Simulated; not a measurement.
Reactions of `[OH][Al]1[O][SiH2]1`.

Program: an electronic-structure code. Geometries: PBE0-D4/def2-TZVP. ΔE: electronic, gas phase. CBS: MP2 limit from def2 TZ/QZ plus the TZ coupled-cluster correction, frozen cores. This one scheme is used for every species, atoms too. Functionals use def2-TZVPP. Open shells (•) are unrestricted, without spin–orbit coupling. Spin–orbit coupling would lower the free atoms: a little for Al, O, Si. Bonds to Br are less sure, by a few kJ/mol each and by 10 to 20 or more in all where they break to atoms, as the def2 sets lack core-valence functions. Scalar relativity is left out up to krypton. Each species was taken in one conformer, which may not be the lowest.

| reaction | CCSD(T)/CBS(def2) (eV) |
| --- | --- |
| `[OH][Al]1[O][SiH2]1` + H₂ → `[O]1[AlH][SiH2]1` + H₂O | ? |
| `[OH][Al]1[O][SiH2]1` → Al• + 3 H• + 2 O• + Si• | 25.56 |
| `[OH][Al]1[O][SiH2]1` + `OC([SiH3])Br` → `[SiH3][Al]1[O][SiH2]1` + `OC(O)Br` | 1.63 |
| `[OH][Al]1[O][SiH2]1` + HBr → `[Br][Al]1[O][SiH2]1` + H₂O | -0.34 |
| `[OH][Al]1[O][SiH2]1` + SiH₄ → `[SiH3][Al]1[O][SiH2]1` + H₂O | 1.21 |

**Question.** Fill in the missing values. (Best estimate.)

**Answer.** Computed: `[OH][Al]1[O][SiH2]1` + H₂ → `[O]1[AlH][SiH2]1` + H₂O: +1.16 eV.

Largest T1 diagnostic: 0.018, for Al•.

Wall-clock times of runs on species here (2 to 9 atoms): PBE0-D4/def2-TZVPP single point (10 runs), 0.05 to 4.2 s each; PBE0-D4/def2-TZVP vibrational analysis (10 runs), 0.15 s to 2.8 min each. They ran on 2 to 4 threads of various AMD EPYC, Arm Neoverse and Intel Xeon processors (where recorded). Some hosts were shared, so the times are rough. The program was a development build.
